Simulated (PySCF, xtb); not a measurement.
B(Cl)(vinyl)(NH2) (C₂H₅BClN), SMILES B(N)(C=C)Cl.

Coordinates come from a PBE0-D3(BJ)/def2-SVP optimisation. This is a generated structure with no PubChem entry under its InChIKey; it may be hypothetical. One conformer was computed; it need not be the lowest.

Level of theory: IEF-PCM-PBE0/def2-SVP (PySCF).

The values are the electrostatic part of the solvation free energy, E(continuum) − E(gas) at the gas-phase geometry, in a cavity of scaled van der Waals radii (PySCF's table); cavitation and dispersion terms are not included. In vacuum the orbital gap is 6.98 eV. The dipole moment in vacuum is 2.67 D.

Computed values in water (ε = 78.36), dichloromethane (ε = 8.93), ethylethanoate (ε = 5.99):
```tsv
solvent	ε	ΔG(elec) (kcal/mol)	dipole (D)	gap (eV)
water	78.36	-4.8	3.48	6.92
dichloromethane	8.93	-4.1	3.35	6.93
ethylethanoate	5.99	-3.7	3.29	6.94
```

For comparison, GFN2-xTB/ALPB(water) (xtb, at the GFN2-xTB geometry, all terms of that model) gives -5.2 kcal/mol.
